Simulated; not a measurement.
Input (CCSD(T)/aug-cc-pV(D+d)Z): A basis named .json is the Basis Set Exchange file of that set.

Input:
```yaml
crystal:
  periodic: [false, false, false]
  atoms:
    - {symbol: Al, position_ang: [-0.00000000, -0.00000000, -1.15422869]}
    - {symbol: Cl, position_ang: [0.00000000, 0.00000000, 0.88264547]}
basis:
  gaussian:
    orbitals: aug-cc-pV_D+d_Z.json
total_charge: 1
magnetization: {spin_polarized: true, initial_magnetization: 1}
correlation: {method: ccsd_t, electrons: outside_noble_gas}
output: {forces: true}
```

Output:

```
WARN dft: RAYON_NUM_THREADS=1 ignored (pool sized by the plan → 1); use --threads N
Functional definition: HF
integrals: 0.06 GiB planned
642 factors; integrals over basis functions are off by at most 9.4e-4 eV
mean field: 0.17 GiB planned
mean field evaluation 1: about -19076.9260 eV, gradient 2.1e1 eV
mean field evaluation 2: about -19076.9282 eV, gradient 2.1e1 eV
mean field evaluation 4: about -19080.2243 eV, gradient 1.9e0 eV
mean field evaluation 8: about -19080.3071 eV, gradient 4.1e-3 eV
mean field evaluation 16: about -19080.3034 eV, gradient 2.7e-1 eV
mean field evaluation 32: about -19077.2465 eV, gradient 4.5e-1 eV
mean field evaluation 64: about -19077.2499 eV, gradient 4.5e-2 eV
mean field evaluation 96: about -19074.8920 eV, gradient 3.5e0 eV
mean field evaluation 128: about -19076.4273 eV, gradient 6.0e0 eV
mean field evaluation 160: about -19077.2474 eV, gradient 3.7e-1 eV
mean field evaluation 192: about -19074.3886 eV, gradient 1.9e0 eV
mean field -19080.30706778 eV, -701.1883516441 hartree, gradient 4.1e-6 eV, S^2 0.754775; 3 other end points of the search recorded, 0 dependent functions left out
determinant -19080.30706778 eV, -701.1883516441 hartree, with singles and doubles -19085.36332308 eV, -701.3741655992 hartree
determinant -19077.24991770 eV, -701.0760034511 hartree, with singles and doubles -19082.41093710 eV, -701.2656674157 hartree
10 core orbitals not correlated
reference -19080.30706778 eV, -701.1883516441 hartree; 5, 4 occupied and 49, 50 virtual orbitals, 642 factors
densities: 0.24 GiB planned
second order -4.63426256 eV of doubles, -0.00000000 eV of singles
coupled cluster: 0.18 GiB planned
cycle   1  -5.05904542 eV  change   -1.4e-1 eV  update   2.0e-2
cycle   2  -5.07370429 eV  change   -1.5e-2 eV  update   6.2e-3
cycle   3  -5.07613216 eV  change   -2.4e-3 eV  update   3.3e-3
cycle   4  -5.07751646 eV  change   -1.4e-3 eV  update   1.3e-3
cycle   5  -5.07778814 eV  change   -2.7e-4 eV  update   5.6e-4
cycle   6  -5.07803967 eV  change   -2.5e-4 eV  update   2.1e-4
cycle   7  -5.07805021 eV  change   -1.1e-5 eV  update   7.5e-5
cycle   8  -5.07803974 eV  change    1.0e-5 eV  update   2.7e-5
cycle   9  -5.07803614 eV  change    3.6e-6 eV  update   9.4e-6
cycle  10  -5.07803583 eV  change    3.2e-7 eV  update   3.2e-6
cycle  11  -5.07803618 eV  change   -3.5e-7 eV  update   1.3e-6
perturbative correction -0.17463722 eV, -0.0064177995 hartree
the calculation of the forces begins
Total energy: -19085.55974118 eV, -701.3813838313 hartree
Atom 0 at    -0.000000    -0.000000    -1.154229 Å, force     0.000000    -0.000000    -0.400155 eV/Å
Atom 1 at     0.000000     0.000000     0.882645 Å, force     0.000000     0.000000     0.400155 eV/Å
Dipole moment:    -0.000000    -0.000000    -1.175735 e Å
```
